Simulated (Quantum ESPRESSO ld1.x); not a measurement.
The numbers below are computed, except where a source is named.
All-electron atom: Po LXVI in [Ar] 3d1.

Level of theory: Dirac Kohn-Sham, revPBE, spin-unpolarised, spherical densities, point nucleus; open shells fill j = l - 1/2 first (ld1.x of Quantum ESPRESSO 7.5).

Energy parts (eV):
total: -478120
kinetic: 580940
electron-nucleus: -1104550
Hartree: 51473
exchange-correlation: -5983

Orbitals (lengths in bohr, moments of r in powers of bohr; r(max) is where P^2 peaks):
orbital  occ.  eigenvalue (eV)  <1/r>       <r^4>  r(max)
1s1/2       2         -98262.5  105.4   3.127e-07  0.0094
2s1/2       2         -21801.0  26.37  0.00004268   0.055
2p1/2       2         -21192.8  26.24  0.00002495   0.041
2p3/2       4         -18700.1  20.68  0.00004086   0.048
3s1/2       2         -8476.19  10.31    0.001232   0.150
3p1/2       2         -8241.16  10.21    0.001026   0.140
3p3/2       4         -7594.50  8.708    0.001419   0.154
3d3/2       1         -7276.08  8.572   0.0008339   0.117
3d5/2       0         -7130.66  8.243   0.0009180   0.121

The highest occupied level is 3d3/2 at -7276.1 eV. The density falls to 0.001 e/bohr^3 at r = 0.51 bohr.

Run time: the calculation behind this took 0.88 s of wall time on one thread (processor not recorded).
